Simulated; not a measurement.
Relaxation of C4H6S (intended: SMILES CC1=C[C@H]1S; torsions set: H6-C1-C2-C4 = 120 deg, C2-C4-S5-H11 = -60 deg). Method: PBE-D3(BJ)/def2-TZVP, restricted as run.

Input:
```yaml
crystal:
  periodic: [false, false, false]
  atoms:
    - { symbol: C, position_ang: [1.529, -0.1757, -0.7019] }
    - { symbol: C, position_ang: [0.1942, 0.2133, -0.1687] }
    - { symbol: C, position_ang: [-1.1966, 0.5746, -0.3804] }
    - { symbol: C, position_ang: [-0.653, 0.5005, 0.9063] }
    - { symbol: S, position_ang: [-1.1711, -0.9859, 1.8083] }
    - { symbol: H, position_ang: [1.4367, -1.1218, -1.2738] }
    - { symbol: H, position_ang: [2.2358, -0.3204, 0.1408] }
    - { symbol: H, position_ang: [1.9086, 0.6246, -1.3699] }
    - { symbol: H, position_ang: [-2.0332, 0.7615, -1.0442] }
    - { symbol: H, position_ang: [-0.4742, 1.4676, 1.4197] }
    - { symbol: H, position_ang: [-1.7761, -1.5383, 0.6637] }
basis:
  gaussian: { orbitals: def2-TZVP }
hamiltonian:
  xc: pbe
  dispersion: d3bj
magnetization:
  spin_polarized: false
relax:
  f_tol: 0.004
  max_steps: 150
  escape_saddle: false
```

Output:

```
[...]
mean field: 0.85 GiB planned
mean field -15070.35150636 eV, -553.8252028076 hartree, gradient 1.2e-5 eV, S^2 0.000000; 0 other end points of the search recorded, 0 dependent functions left out
the calculation of the forces begins
reference -15070.35154829 eV, -553.8252043486 hartree; 23, 23 occupied and 174, 174 virtual orbitals, 1245 factors
relax step  18: F+E_penalty+E_count = -15070.59307721 eV  Δ(F+E_penalty+E_count) = -6.317e-4 eV  max|allowed force component| = 4.585e-1 eV/Å  Δτ_max = 0.1397 Å  (33 SCF iters, accepted)
these checks for a lower state are left out or cut short: starts, cluster_reference, orbital_swaps, neighbouring_geometries, increment
integrals: 0.12 GiB planned
1245 factors; their error is unknown
mean field: 0.85 GiB planned
mean field -15070.36882001 eV, -553.8258390723 hartree, gradient 1.2e-5 eV, S^2 0.000000; 0 other end points of the search recorded, 0 dependent functions left out
the calculation of the forces begins
reference -15070.36886160 eV, -553.8258406007 hartree; 23, 23 occupied and 174, 174 virtual orbitals, 1245 factors
relax step  19: F+E_penalty+E_count = -15070.61150881 eV  Δ(F+E_penalty+E_count) = -1.843e-2 eV  max|allowed force component| = 3.439e-1 eV/Å  Δτ_max = 0.2000 Å  (33 SCF iters, accepted)
these checks for a lower state are left out or cut short: starts, cluster_reference, orbital_swaps, neighbouring_geometries, increment
integrals: 0.12 GiB planned
1245 factors; their error is unknown
mean field: 0.85 GiB planned
mean field -15070.37720269 eV, -553.8261471304 hartree, gradient 1.2e-5 eV, S^2 0.000000; 0 other end points of the search recorded, 0 dependent functions left out
the calculation of the forces begins
reference -15070.37724426 eV, -553.8261486579 hartree; 23, 23 occupied and 174, 174 virtual orbitals, 1245 factors
relax step  20: F+E_penalty+E_count = -15070.62064694 eV  Δ(F+E_penalty+E_count) = -9.138e-3 eV  max|allowed force component| = 1.937e-1 eV/Å  Δτ_max = 0.1371 Å  (33 SCF iters, accepted)
these checks for a lower state are left out or cut short: starts, cluster_reference, orbital_swaps, neighbouring_geometries, increment
integrals: 0.12 GiB planned
1245 factors; their error is unknown
mean field: 0.85 GiB planned
mean field evaluation 160: about -15070.3833 eV, gradient 5.5e-1 eV
mean field -15070.38377877 eV, -553.8263887969 hartree, gradient 1.2e-5 eV, S^2 0.000000; 0 other end points of the search recorded, 0 dependent functions left out
the calculation of the forces begins
reference -15070.38382052 eV, -553.8263903309 hartree; 23, 23 occupied and 174, 174 virtual orbitals, 1245 factors
relax step  21: F+E_penalty+E_count = -15070.62648392 eV  Δ(F+E_penalty+E_count) = -5.837e-3 eV  max|allowed force component| = 1.008e-1 eV/Å  Δτ_max = 0.0696 Å  (33 SCF iters, accepted)
these checks for a lower state are left out or cut short: starts, cluster_reference, orbital_swaps, neighbouring_geometries, increment
integrals: 0.12 GiB planned
1245 factors; their error is unknown
mean field: 0.85 GiB planned
mean field -15070.38586507 eV, -553.8264654668 hartree, gradient 1.2e-5 eV, S^2 0.000000; 0 other end points of the search recorded, 0 dependent functions left out
the calculation of the forces begins
reference -15070.38590688 eV, -553.8264670033 hartree; 23, 23 occupied and 174, 174 virtual orbitals, 1245 factors
relax step  22: F+E_penalty+E_count = -15070.62830813 eV  Δ(F+E_penalty+E_count) = -1.824e-3 eV  max|allowed force component| = 6.251e-2 eV/Å  Δτ_max = 0.0284 Å  (33 SCF iters, accepted)
these checks for a lower state are left out or cut short: starts, cluster_reference, orbital_swaps, neighbouring_geometries, increment
integrals: 0.12 GiB planned
1245 factors; their error is unknown
mean field: 0.85 GiB planned
mean field -15070.38710304 eV, -553.8265109613 hartree, gradient 1.2e-5 eV, S^2 0.000000; 0 other end points of the search recorded, 0 dependent functions left out
the calculation of the forces begins
reference -15070.38714488 eV, -553.8265124989 hartree; 23, 23 occupied and 174, 174 virtual orbitals, 1245 factors
relax step  23: F+E_penalty+E_count = -15070.62926319 eV  Δ(F+E_penalty+E_count) = -9.551e-4 eV  max|allowed force component| = 3.021e-2 eV/Å  Δτ_max = 0.0362 Å  (34 SCF iters, accepted)
these checks for a lower state are left out or cut short: starts, cluster_reference, orbital_swaps, neighbouring_geometries, increment
integrals: 0.12 GiB planned
1245 factors; their error is unknown
mean field: 0.85 GiB planned
mean field -15070.38737032 eV, -553.8265207839 hartree, gradient 1.2e-5 eV, S^2 0.000000; 0 other end points of the search recorded, 0 dependent functions left out
the calculation of the forces begins
reference -15070.38741215 eV, -553.8265223209 hartree; 23, 23 occupied and 174, 174 virtual orbitals, 1245 factors
relax step  24: F+E_penalty+E_count = -15070.62944642 eV  Δ(F+E_penalty+E_count) = -1.832e-4 eV  max|allowed force component| = 1.516e-2 eV/Å  Δτ_max = 0.0185 Å  (35 SCF iters, accepted)
these checks for a lower state are left out or cut short: starts, cluster_reference, orbital_swaps, neighbouring_geometries, increment
integrals: 0.12 GiB planned
1245 factors; their error is unknown
mean field: 0.85 GiB planned
mean field evaluation 192: about -15070.3874 eV, gradient 1.2e-5 eV
mean field -15070.38738335 eV, -553.8265212627 hartree, gradient 1.2e-5 eV, S^2 0.000000; 0 other end points of the search recorded, 0 dependent functions left out
the calculation of the forces begins
reference -15070.38742515 eV, -553.8265227988 hartree; 23, 23 occupied and 174, 174 virtual orbitals, 1245 factors
relax step  25: F+E_penalty+E_count = -15070.62950883 eV  Δ(F+E_penalty+E_count) = -6.241e-5 eV  max|allowed force component| = 9.173e-3 eV/Å  Δτ_max = 0.0152 Å  (34 SCF iters, accepted)
these checks for a lower state are left out or cut short: starts, cluster_reference, orbital_swaps, neighbouring_geometries, increment
integrals: 0.12 GiB planned
1245 factors; their error is unknown
mean field: 0.85 GiB planned
mean field -15070.38736405 eV, -553.8265205534 hartree, gradient 1.2e-5 eV, S^2 0.000000; 0 other end points of the search recorded, 0 dependent functions left out
the calculation of the forces begins
reference -15070.38740584 eV, -553.8265220892 hartree; 23, 23 occupied and 174, 174 virtual orbitals, 1245 factors
relax step  26: F+E_penalty+E_count = -15070.62951522 eV  Δ(F+E_penalty+E_count) = -6.394e-6 eV  max|allowed force component| = 8.406e-3 eV/Å  Δτ_max = 0.0034 Å  (35 SCF iters, accepted)
these checks for a lower state are left out or cut short: starts, cluster_reference, orbital_swaps, neighbouring_geometries, increment
integrals: 0.12 GiB planned
1245 factors; their error is unknown
mean field: 0.85 GiB planned
mean field -15070.38736405 eV, -553.8265205536 hartree, gradient 1.2e-5 eV, S^2 0.000000; 0 other end points of the search recorded, 0 dependent functions left out
the calculation of the forces begins
reference -15070.38740584 eV, -553.8265220892 hartree; 23, 23 occupied and 174, 174 virtual orbitals, 1245 factors
relax step  27: F+E_penalty+E_count = -15070.62951916 eV  Δ(F+E_penalty+E_count) = -3.942e-6 eV  max|allowed force component| = 2.947e-3 eV/Å  Δτ_max = 0.0015 Å  (36 SCF iters, accepted)
integrals: 0.12 GiB planned
1245 factors; their error is unknown
mean field: 0.85 GiB planned
mean field evaluation 224: about -15070.3874 eV, gradient 2.9e-2 eV
mean field -15070.38736405 eV, -553.8265205536 hartree, gradient 1.2e-5 eV, S^2 0.000000; 1 other end points of the search recorded, 0 dependent functions left out
the calculation of the forces begins
reference -15070.38740584 eV, -553.8265220892 hartree; 23, 23 occupied and 174, 174 virtual orbitals, 1245 factors
Total energy: -15070.62956095 eV, -553.8354211253 hartree
Atom 0 at     1.452579    -0.186188    -0.767079 Å, force     0.000194     0.000933     0.000217 eV/Å
Atom 1 at     0.114671     0.252208    -0.340911 Å, force     0.001208     0.000499     0.000745 eV/Å
Atom 2 at    -1.147018     0.518459    -0.572761 Å, force    -0.002947    -0.000873     0.000974 eV/Å
Atom 3 at    -0.719514     0.583959     0.850194 Å, force     0.000175    -0.001797    -0.000938 eV/Å
Atom 4 at    -1.193684    -0.680329     2.093927 Å, force     0.000060     0.001914     0.000253 eV/Å
Atom 5 at     1.487429    -0.415116    -1.840740 Å, force     0.000104    -0.000188    -0.000659 eV/Å
Atom 6 at     1.749305    -1.082894    -0.200870 Å, force     0.000475    -0.001079     0.000663 eV/Å
Atom 7 at     2.202046     0.589469    -0.543553 Å, force     0.000548     0.000168    -0.000014 eV/Å
Atom 8 at    -1.986002     0.567974    -1.259750 Å, force    -0.000280     0.000566    -0.000249 eV/Å
Atom 9 at    -0.616184     1.541262     1.378365 Å, force     0.000151    -0.000785     0.000165 eV/Å
Atom 10 at    -1.343528    -1.688804     1.203079 Å, force     0.000310     0.000643    -0.001157 eV/Å
Dipole moment:     0.231225     0.036743    -0.472624 e Å
```

Vibrations at the relaxed geometry, end of the output:

```
Atom 3 at    -0.719514     0.583959     0.850194 Å, force     0.000139    -0.001727    -0.000751 eV/Å
Atom 4 at    -1.193684    -0.680329     2.093927 Å, force     0.000153     0.001850     0.000283 eV/Å
Atom 5 at     1.487429    -0.415116    -1.840740 Å, force     0.000131    -0.000200    -0.000668 eV/Å
Atom 6 at     1.749305    -1.082894    -0.200870 Å, force     0.000412    -0.001079     0.000692 eV/Å
Atom 7 at     2.202046     0.589469    -0.543553 Å, force     0.000554     0.000174     0.000005 eV/Å
Atom 8 at    -1.986002     0.567974    -1.259750 Å, force    -0.000300     0.000581    -0.000251 eV/Å
Atom 9 at    -0.616184     1.541262     1.378365 Å, force     0.000235    -0.000798     0.000164 eV/Å
Atom 10 at    -1.343528    -1.688804     1.203079 Å, force     0.000182     0.000645    -0.001122 eV/Å
Dipole moment:     0.231211     0.036742    -0.472630 e Å
Vibrations: 137.57 145.08 163.48 283.26 344.45 442.38 603.07 699.36 711.94 866.86 929.61 956.33 991.41 1019.78 1078.84 1175.77 1272.82 1348.22 1420.57 1424.98 1785.12 2607.76 2964.55 3002.75 3020.45 3051.23 3181.11 cm⁻¹, zero-point energy 2.208700 eV
```

Outcome: the intended bonds are there; minimum. Another start of this set ends 105.4 kJ/mol lower at this level (C=C/C=C/S; C1). Bonds are judged by distance (1.2 times the sum of covalent radii, 1.32 for bridging hydrogen, 1.5 where pieces are held stiffly; atoms across a flat four-ring of two O, N, S or halogen bridges, and doubly bridged s-block atoms, are not joined).
